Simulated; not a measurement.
Harmonic frequencies (cm⁻¹) at PBE0-D4/def2-TZVP from the program: 135, 154, 225, 228, 453, 565, 572, 758, 2701.

Each molecule was computed in one conformer, which needn't be the lowest.

**Question.** Which molecule is it?
A. `[OH][Ge]([Cl])[Cl]`•
B. `S[Si](Cl)Cl`•
C. `O=C=[N][SnH2]`•
D. `[CH2]F`•

**Answer.** B.

Wall times of runs on species here: PBE0-D4/def2-TZVP vibrational analysis (4 runs), 8 to 73 s each. They ran on 2 to 4 threads of Arm Neoverse V1 or Intel Xeon Platinum 8581C (where recorded). Some shared hosts; development build.
